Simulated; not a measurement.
Reactions of C3H4F2O (`CC(=O)C(F)F`).

Calculated with an electronic-structure code (gas phase, PBE0-D4/def2-TZVP geometries, no zero-point term in ΔE). CCSD(T)/CBS is the MP2 limit (def2-TZVPP, def2-QZVPP) plus CCSD(T) − MP2 in def2-TZVPP, frozen cores. This one scheme is used for every species. DFT in def2-TZVPP. B3LYP here is the variant with VWN-RPA as its local correlation; programs differ in this. Open shells (•) are unrestricted, without spin–orbit coupling. Elements past krypton have def2 core potentials. For I outer-core shells are correlated without core-valence functions, which leaves a few kJ/mol of doubt a bond. One conformer a species, not always the lowest.

```csv
reaction,CCSD(T)/CBS(def2) (kJ/mol)
`CC(=O)C(F)F` → `C=CC(O)(F)F`,?
`CC(=O)C(F)F` + `OCF` → `FCOC(F)F` + `CC=O`,9
`CC(=O)C(F)F` → `CC(=O)F` + `[CH]F`,324
`CC(=O)C(F)F` + HI → `CC(=O)I` + `FCF`,-16
`CC(=O)C(F)F` → `CO/C(F)=C/F`,132
`CC(=O)C(F)F` → `FC[C@@H]1O[C@H]1F`,?
`CC(=O)C(F)F` + `BN` → `BNC(C)=O` + `FCF`,?
`CC(=O)C(F)F` + `OC(F)(F)F` → `FC(F)OC(F)(F)F` + `CC=O`,35
`CC(=O)C(F)F` → `C[C]=O`• + `F[CH]F`•,363
`CC(=O)C(F)F` + SiH₄ → `O=C([SiH3])C(F)F` + CH₄,4
```

**Question.** Fill in the missing values. (An estimate is asked.)

**Answer.** The calculation gave: `CC(=O)C(F)F` → `C=CC(O)(F)F`: -4.9 kJ/mol; `CC(=O)C(F)F` → `FC[C@@H]1O[C@H]1F`: +116.7 kJ/mol; `CC(=O)C(F)F` + `BN` → `BNC(C)=O` + `FCF`: -19.1 kJ/mol.

Largest T1 diagnostic: 0.019, for `C[C]=O`•.

Wall-clock times of runs on species here (2 to 11 atoms): PBE0-D4/def2-TZVPP single point (21 runs), 0.25 to 8 s each on 2 to 4 threads; CCSD(T)/def2-TZVPP single point (21 runs), 0.55 s to 4 min each on 2 to 4 threads, plus one NVIDIA H100 GPU for one of the runs. They ran on various AMD EPYC, Arm Neoverse and Intel Xeon processors (where recorded). Some hosts and some GPUs were shared with other jobs. The program was a development build.
